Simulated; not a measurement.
Gas-phase electronic energies from the program, PBE0-D4/def2-TZVP geometries. CCSD(T)/CBS is the MP2 limit (def2-TZVPP, def2-QZVPP) plus CCSD(T) − MP2 in def2-TZVPP, frozen cores. Functionals use def2-TZVPP. B3LYP here is the variant with VWN-RPA as its local correlation; programs differ in this. def2 core potentials past Kr. For In, Y outer-core shells are correlated without core-valence functions, which leaves a few kJ/mol of doubt a bond. One conformer a species, not always the lowest.

`[OH][In]([OH])[Cl]` + `[CH3][Y]([F])[F]` → `[CH3][In]([OH])[Cl]` + `[OH][Y]([F])[F]`  (redistribution)

Question: Is it downhill or uphill in electronic energy at CCSD(T)/CBS, and by how much? (Estimate.)

Answer: The calculation gave: Downhill: ΔE = -170.6 kJ/mol.

Question: What do these levels give: r2SCAN-D4, B3LYP-D4, ωB97M-V, PBE0, HF/def2-TZVPP, SCS-MP2/def2-TZVPP, CCSD/def2-TZVPP, HF/def2-QZVPP, MP2/def2-QZVPP, SCS-MP2/def2-QZVPP, HF/CBS(def2), CCSD/CBS(def2)? (An estimate is asked.)

Answer: Computed: r2SCAN-D4 -167.7, B3LYP-D4 -172.2, ωB97M-V -171.5, PBE0 -168.8, HF/def2-TZVPP -172.0, SCS-MP2/def2-TZVPP -175.6, CCSD/def2-TZVPP -172.4, HF/def2-QZVPP -172.6, MP2/def2-QZVPP -178.6, SCS-MP2/def2-QZVPP -175.7, HF/CBS(def2) -172.7, CCSD/CBS(def2) -172.3 kJ/mol.

Largest T1 diagnostic among the species: 0.016.

From PBE to PBE0 (25 % exact exchange), in def2-TZVPP and without D4, ΔE moves by −5.1 kJ/mol.

Wall times of runs on species here (5 to 8 atoms): PBE0-D4/def2-TZVPP single point (4 runs), 1 to 3.5 s each; PBE0-D4/def2-TZVP vibrational analysis (3 runs), 35 s to 2.2 min each. They ran on 2 to 4 threads of AMD EPYC 7R13 or AMD EPYC 9R45 (where recorded). Some hosts were shared, so the times are rough. The program was a development build.
